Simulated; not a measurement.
Basis sets compared for Cu(tfac)(CO) (C₆H₄CuF₃O₃). Charge 0, multiplicity 1. Geometry PBE-D4/def2-SVP. The program on 2 threads of AMD EPYC 7R13 on a shared host and a share (18 GiB) of an NVIDIA H100 80GB HBM3; times are rough, and most runs start from earlier orbitals.

Cartesian coordinates in Å:
```
Cu -2.1712 -0.6821 0.4766
O -0.5013 -0.8234 1.4752
C 0.6281 -0.3890 1.0619
C 1.7959 -0.6062 1.9970
C 0.8459 0.2634 -0.1810
C -0.1597 0.5207 -1.1280
C 0.2884 1.2489 -2.4196
F 1.2476 0.5371 -3.0601
F 0.8165 2.4615 -2.1231
F -0.7334 1.4317 -3.2649
O -1.3990 0.2374 -1.0697
H 1.9099 -1.6924 2.1914
H 1.5726 -0.1339 2.9755
H 2.7467 -0.2035 1.6034
H 1.8664 0.5900 -0.4214
C -3.8382 -1.2085 0.8316
O -4.9153 -1.5518 1.0552
```

Single mean-field runs in def2-TZVP are fitted with def2-universal-jkfit.

Binding counts from free atoms (Cu doublet, O triplet, C triplet, F doublet, H doublet) in the same basis, without a counterpoise term.

| level | functions | energy (Eh) | HOMO (eV) | LUMO (eV) | binding per atom (eV) | wall time |
| --- | --- | --- | --- | --- | --- | --- |
| PBE-D4/def2-SVP | 219 | -2395.0308 | -5.69 | -2.85 | 5.11 | 6 s |
| PBE0-D4/def2-SVP | 219 | -2395.0169 | -6.98 | -1.98 | 4.87 | 9.5 s |

Estimate the rows for PBE-D4/def2-TZVP (with forces), PBE0-D4/def2-TZVP (with forces).


| level | functions | energy (Eh) | HOMO (eV) | LUMO (eV) | binding per atom (eV) | wall time |
| --- | --- | --- | --- | --- | --- | --- |
| PBE-D4/def2-TZVP (with forces) | 441 | -2396.1566 | -5.91 | -3.01 | 4.96 | 15 s |
| PBE0-D4/def2-TZVP (with forces) | 441 | -2396.1314 | -7.13 | -2.08 | 4.75 | 12 s |
